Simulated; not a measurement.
Consider the redistribution: `[SiH3][SnH3]` + `CN([SiH3])[SiH2]Cl` → `CN([SiH3])[SiH3]` + `Cl[SiH2][SnH3]`.

Computed with an electronic-structure code on PBE0-D4/def2-TZVP structures; ΔE is electronic, products minus reactants. CCSD(T)/CBS is the MP2 limit (def2-TZVPP, def2-QZVPP) plus CCSD(T) − MP2 in def2-TZVPP, frozen cores. Functionals use def2-TZVPP. Elements past krypton have def2 core potentials. For Sn outer-core shells are correlated without core-valence functions, which leaves a few kJ/mol of doubt a bond. One conformer a species, not always the lowest.

```json
{"level": "r2SCAN0-D4", "ΔE (kJ/mol)": "27.6", "difference from CCSD(T)/CBS": "1.2"}
{"level": "ωB97X-V", "ΔE (kJ/mol)": "26.2", "difference from CCSD(T)/CBS": "-0.2"}
{"level": "BLYP", "ΔE (kJ/mol)": "24.1", "difference from CCSD(T)/CBS": "-2.3"}
{"level": "r2SCAN", "ΔE (kJ/mol)": "27.2", "difference from CCSD(T)/CBS": "0.8"}
{"level": "r2SCAN0", "ΔE (kJ/mol)": "27.1", "difference from CCSD(T)/CBS": "0.7"}
{"level": "LC-ωPBE", "ΔE (kJ/mol)": "25.7", "difference from CCSD(T)/CBS": "-0.7"}
{"level": "HF/def2-SVP", "ΔE (kJ/mol)": "25.5", "difference from CCSD(T)/CBS": "-0.9"}
{"level": "MP2/def2-SVP", "ΔE (kJ/mol)": "29.4", "difference from CCSD(T)/CBS": "3.0"}
{"level": "HF/def2-TZVPP", "ΔE (kJ/mol)": "23.4", "difference from CCSD(T)/CBS": "-3.0"}
{"level": "HF/CBS(def2)", "ΔE (kJ/mol)": "23.2", "difference from CCSD(T)/CBS": "-3.2"}
{"level": "CCSD(T)/CBS", "ΔE (kJ/mol)": "26.4", "difference from CCSD(T)/CBS": "0"}
```

Q: What do rigid-rotor, harmonic-oscillator terms from PBE0-D4/def2-TZVP frequencies (298.15 K, 1 bar) make of the CCSD(T)/CBS value? (Best estimate.)

A: the program gave: ΔZPE = -0.2 kJ/mol, ΔH = +26.3 kJ/mol, ΔS = 14 J/(mol·K), ΔG = +22.0 kJ/mol. Modes under 50 cm⁻¹ make the entropy rough.

Largest T1 diagnostic among the species: 0.013.

In def2-TZVPP, CCSD(T) changes the Hartree–Fock value by +4.4 kJ/mol (the triples alone add +0.8 kJ/mol) and MP2 changes it by +4.3 kJ/mol. Leaving LDA and LC-ωPBE aside and taking each functional with its dispersion term where it has one, the values, not all of them listed here, spread over 2.3 kJ/mol, from BHLYP-D4 to r2SCAN-D4. LDA lies +3.2 kJ/mol from PBE without D4.

CCSD(T)/CBS has its own doubt, a few kJ/mol and more with outer-core shells, so smaller differences from it don't rank the levels.

Wall-clock times of runs on species here (8 to 13 atoms): LC-wPBE/def2-TZVPP single point, 3.3 s on 2 threads; PBE0-D4/def2-TZVPP single point (4 runs), 1.7 to 4 s each on 2 to 4 threads; r2SCAN-D4/def2-TZVPP single point (4 runs), 2.1 to 7 s each on 2 to 4 threads; wB97X-V/def2-TZVPP single point (4 runs), 3.8 to 13 s each on 2 to 4 threads; PBE0-D4/def2-TZVP relaxation (4 runs), 21 to 42 s each on 2 to 4 threads; PBE0-D4/def2-TZVP vibrational analysis (4 runs), 87 s to 2.6 min each on 2 to 4 threads. They ran on various AMD EPYC, Arm Neoverse and Intel Xeon processors (where recorded). Some hosts were shared, so the times are rough. The program was a development build.
